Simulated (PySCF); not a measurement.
Isomers of C2H10O2SSi2, one GFN2-xTB conformer each. Single-point energies are computed at PBE0/pcSseg-1 (PySCF, gas phase, no added dispersion term), electronic only.

```json
{"SMILES": "CCO[SiH2]S[SiH2]O", "GFN2-xTB relative energy (kJ/mol)": "1.2"}
{"SMILES": "CSCO[SiH2]O[SiH3]", "GFN2-xTB relative energy (kJ/mol)": "0.0"}
{"SMILES": "CO[SiH2][Si@@H](S)OC", "GFN2-xTB relative energy (kJ/mol)": "125.9"}
{"SMILES": "COCS[SiH2]O[SiH3]", "GFN2-xTB relative energy (kJ/mol)": "85.9"}
{"SMILES": "CO[SiH2]S[SiH2]OC", "GFN2-xTB relative energy (kJ/mol)": "31.5"}
```

Conformers: `[CH3:1][CH2:2][O:3][SiH2:4][S:5][SiH2:6][OH:7]` with C1–C2–O3–Si4 67°, C2–O3–Si4–S5 44°, O3–Si4–S5–Si6 169°, Si4–S5–Si6–O7 -65°, S5–Si6–O7–H -49°; `[CH3:1][S:2][CH2:3][O:4][SiH2:5][O:6][SiH3:7]` with C1–S2–C3–O4 -65°, S2–C3–O4–Si5 -50°, C3–O4–Si5–O6 -175°, O4–Si5–O6–Si7 67°; `[CH3:1][O:2][SiH2:3][Si@@H:4]([SH:5])[O:6][CH3:7]` with C1–O2–Si3–Si4 177°, O2–Si3–Si4–S5 78°, Si3–Si4–S5–H -56°, Si3–Si4–O6–C7 -168°; `[CH3:1][O:2][CH2:3][S:4][SiH2:5][O:6][SiH3:7]` with C1–O2–C3–S4 173°, O2–C3–S4–Si5 -39°, C3–S4–Si5–O6 -49°; `[CH3:1][O:2][SiH2:3][S:4][SiH2:5][O:6][CH3:7]` with C1–O2–Si3–S4 -45°, O2–Si3–S4–Si5 -167°, Si3–S4–Si5–O6 -4°, S4–Si5–O6–C7 180°.

Q: What does PBE0/pcSseg-1 give for the same structures?

A: 
```csv
SMILES,PBE0/pcSseg-1 E (Eh),PBE0/pcSseg-1 (kJ/mol),GFN2-xTB (kJ/mol),point group
CCO[SiH2]S[SiH2]O,-1209.26846,0.0,1.2,C1
CO[SiH2]S[SiH2]OC,-1209.24379,64.8,31.5,C1
CSCO[SiH2]O[SiH3],-1209.23907,77.2,0.0,C1
COCS[SiH2]O[SiH3],-1209.21491,140.6,85.9,C1
CO[SiH2][Si@@H](S)OC,-1209.21286,146.0,125.9,C1
```

GFN2-xTB puts CSCO[SiH2]O[SiH3] lowest instead; measured from each level's own lowest isomer, the values differ by up to 77.2 kJ/mol (CSCO[SiH2]O[SiH3]: 0.0 against 77.2). As drawn, the lowest has an O–H bond, which the highest lacks; the highest has an S–H bond and an Si–Si bond, which the lowest lacks. Neighbours about 10 kJ/mol apart or less (COCS[SiH2]O[SiH3] and CO[SiH2][Si@@H](S)OC) can change places with a better method, another conformer or zero-point energy.

Q: Which frontier levels, dipoles and rotational constants go with these structures?

A: 
```json
{"SMILES": "CCO[SiH2]S[SiH2]O", "HOMO (eV, PBE0/pcSseg-1)": "-7.45", "LUMO (eV)": "0.18", "dipole (D)": "0.60", "A, B, C (MHz)": "3798, 637.2, 596.7"}
{"SMILES": "CO[SiH2]S[SiH2]OC", "HOMO (eV, PBE0/pcSseg-1)": "-7.12", "LUMO (eV)": "-0.12", "dipole (D)": "2.28", "A, B, C (MHz)": "3091, 755.7, 624.7"}
{"SMILES": "CSCO[SiH2]O[SiH3]", "HOMO (eV, PBE0/pcSseg-1)": "-6.79", "LUMO (eV)": "0.35", "dipole (D)": "0.98", "A, B, C (MHz)": "4162, 563.5, 555.5"}
{"SMILES": "COCS[SiH2]O[SiH3]", "HOMO (eV, PBE0/pcSseg-1)": "-6.90", "LUMO (eV)": "0.01", "dipole (D)": "2.91", "A, B, C (MHz)": "1628, 1161, 828.8"}
{"SMILES": "CO[SiH2][Si@@H](S)OC", "HOMO (eV, PBE0/pcSseg-1)": "-7.01", "LUMO (eV)": "-0.67", "dipole (D)": "1.64", "A, B, C (MHz)": "2368, 777.1, 625.2"}
```

Run times: 5 timed runs behind this (PBE0/pcSseg-1 NMR shielding; inputs of 17 atoms) took 81 s to 1.9 min of wall time each (median 1.8 min), on one thread of AMD EPYC or Intel Xeon at 2.5 GHz. The hosts were shared, so the times are rough.
